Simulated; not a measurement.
Two structures, one formula

The two ends of one reaction step of CH10N2Si, closed shell (PBE0-D4/def2-TZVP).

A:

Si1  (-1.648, 1.040, -0.552)
N2  (-0.608, -0.300, -0.262)
C3  (0.401, -0.714, -1.222)
H4  (-2.550, 0.901, -1.736)
H5  (-0.802, 2.241, -0.788)
H6  (-2.491, 1.218, 0.658)
H7  (0.937, -0.116, 1.412)
N8  (1.713, -0.488, 1.955)
H9  (-0.999, -1.078, 0.249)
H10  (-0.002, -1.303, -2.055)
H11  (1.177, -1.300, -0.725)
H12  (0.881, 0.172, -1.647)
H13  (1.477, -0.377, 2.933)
H14  (2.515, 0.104, 1.778)
(Å)

B:

```xyz
14
angstrom
Si -1.0144 1.9093 0.9025
N 0.4155 -1.7324 -0.1927
C 0.5969 -1.1989 -1.5366
H -1.3854 1.6888 -0.5224
H -0.7170 3.3505 1.1253
H -2.2328 1.5968 1.7143
H 1.1731 -2.3586 0.0487
N 0.3861 0.9832 1.2317
H -0.4394 -2.2709 -0.1328
H -0.2318 -0.5291 -1.7730
H 0.6592 -1.9584 -2.3263
H 1.5084 -0.5992 -1.5648
H 0.8662 1.1059 2.1086
H 0.4155 0.0130 0.9172
```

Computed with an electronic-structure code (basis: def2-TZVPP); correlated methods freeze the cores. B3LYP uses VWN-RPA correlation.

Question: Which structure is lower at CCSD(T), and by how much? (Judge from chemistry; the value comes from the calculation.)

Answer: Computed: B, by 1.37 kcal/mol (electronic energy, against the other). By their contacts, A is a complex of CH₇NSi ([CH3][NH][SiH3]) + NH₃ and B is a complex of SiNH₅ ([NH2][SiH3]) + CH₅N ([CH3][NH2]).

All methods give the same order:

| method | E(B) − E(A) (kcal/mol) |
| --- | --- |
| SPW92 | -2.39 |
| PBE-D4 | -1.86 |
| BLYP-D4 | -1.50 |
| r2SCAN-D4 | -1.68 |
| B97M-V | -1.74 |
| PBE0-D4 | -1.92 |
| B3LYP-D4 | -1.68 |
| r2SCAN0-D4 | -1.79 |
| BHLYP-D4 | -1.76 |
| CAM-B3LYP-D4 | -1.91 |
| wB97X-V | -1.71 |
| wB97M-V | -1.60 |
| B2PLYP | -1.76 |
| PBE-QIDH | -1.76 |
| RPA on PBE | -1.25 |
| HF | -1.99 |
| MP2 | -1.20 |
| CCSD | -1.45 |
| CCSD(T) | -1.37 |

No T1 diagnostic of these runs exceeds 0.010.

Labels in which every atom is bracketed show which atoms are joined, not bond orders.

For scale, one of the runs: CCSD(T)/def2-TZVPP, 275 basis functions, launched by `dft run in.yaml --threads 8 --pin off --events-out ev --progress --plain --max-ram 19148MiB`. The run took 56 s on 8 CPU threads of an Intel Xeon Platinum 8488C (shared host), with 7.5 GiB of host memory at its peak.
